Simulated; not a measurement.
Consider the redistribution: `C[SiH](Cl)[SnH3]` + `O=C=[N][AlH2]` → `O=C=[N][SnH3]` + `C[SiH]([AlH2])Cl`.

Calculated with an electronic-structure code (gas phase, PBE0-D4/def2-TZVP geometries, no zero-point term in ΔE). CCSD(T)/CBS adds triple-zeta CCSD(T) − MP2 to the extrapolated MP2 energy (def2 sets, frozen cores). Functionals use def2-TZVPP. Elements past krypton have def2 core potentials. For Sn outer-core shells are correlated without core-valence functions, which leaves a few kJ/mol of doubt a bond.

`C[SiH](Cl)[SnH3]`:

```xyz
11

C    -0.953   -0.417    1.502
Si   -0.708   -0.410   -0.346
Cl   -0.538   -2.367   -1.004
Sn    1.407    0.849   -1.070
H    -1.082    0.606    1.865
H    -1.843   -0.993    1.765
H    -0.092   -0.858    2.007
H    -1.906    0.156   -1.021
H     1.330    2.489   -0.591
H     2.786    0.152   -0.343
H     1.599    0.794   -2.764
```

`O=C=[N][AlH2]`:

Cartesian coordinates in Å:
```
O 1.678 -1.232 -2.013
C 1.003 -0.737 -1.201
N 0.312 -0.230 -0.369
Al -0.716 0.526 0.858
H -0.515 0.074 2.354
H -1.761 1.599 0.371
```

`O=C=[N][SnH3]`:

Cartesian coordinates in Å:
```
O 1.404 1.990 1.825
C 0.953 1.407 0.917
N 0.517 0.861 -0.057
Sn -0.539 -0.785 -0.574
H -1.681 -0.227 -1.699
H 0.592 -1.852 -1.259
H -1.247 -1.394 0.848
```

`C[SiH]([AlH2])Cl`:

Cartesian coordinates in Å:
```
C -0.151 -0.253 1.597
Si 0.717 0.176 -0.006
Al -0.669 -0.066 -2.031
Cl 1.374 2.148 0.134
H -1.034 0.371 1.749
H -0.467 -1.300 1.583
H 0.523 -0.107 2.443
H 1.956 -0.650 -0.101
H -0.982 1.176 -2.968
H -1.266 -1.494 -2.399
```

CCSD(T)/CBS gives +31.7 kcal/mol.

Question: Another level gave +32.9 kcal/mol. Which?
A. ωB97X-V/def2-TZVPP
B. B97M-V/def2-TZVPP
C. revPBE/def2-TZVPP
D. r2SCAN0/def2-TZVPP

Answer: D. r2SCAN0 32.9, ωB97X-V 30.7, revPBE 29.6, B97M-V 31.8 kcal/mol.

Largest T1 diagnostic among the species: 0.016.

From BLYP to BHLYP (50 % exact exchange), in def2-TZVPP and without D4, ΔE moves by +0.8 kcal/mol. Leaving LDA and LC-ωPBE aside and taking each functional with its dispersion term where it has one, the values, not all of them listed here, spread over 3.1 kcal/mol, from revPBE-D4 to r2SCAN0-D4. LDA lies +2.5 kcal/mol from PBE without D4. At CCSD(T), def2-SVP lies +1.1 kcal/mol from the extrapolated value and def2-TZVPP −0.8 kcal/mol.

CCSD(T)/CBS has its own doubt, a few kJ/mol and more with outer-core shells, so smaller differences from it don't rank the levels.

Wall times of runs on species here (6 to 11 atoms): revPBE-D4/def2-TZVPP single point (4 runs), 1 to 3.5 s each on 2 to 4 threads; PBE0-D4/def2-TZVPP single point (4 runs), 1.3 to 5.5 s each on 2 to 4 threads; LC-wPBE/def2-TZVPP single point (3 runs), 1.3 to 4.4 s each on 2 to 4 threads; wB97X-V/def2-TZVPP single point (4 runs), 3.9 to 15 s each on 2 to 4 threads; PBE0-D4/def2-TZVP relaxation (4 runs), 9 to 37 s each on 2 to 4 threads; CCSD(T)/def2-TZVPP single point (4 runs), 1.9 s to 7.4 min each on 2 to 4 threads, plus one NVIDIA H100 GPU for one of the runs. They ran on various AMD EPYC and Arm Neoverse processors. The hosts and some GPUs were shared with other jobs. The program was a development build.
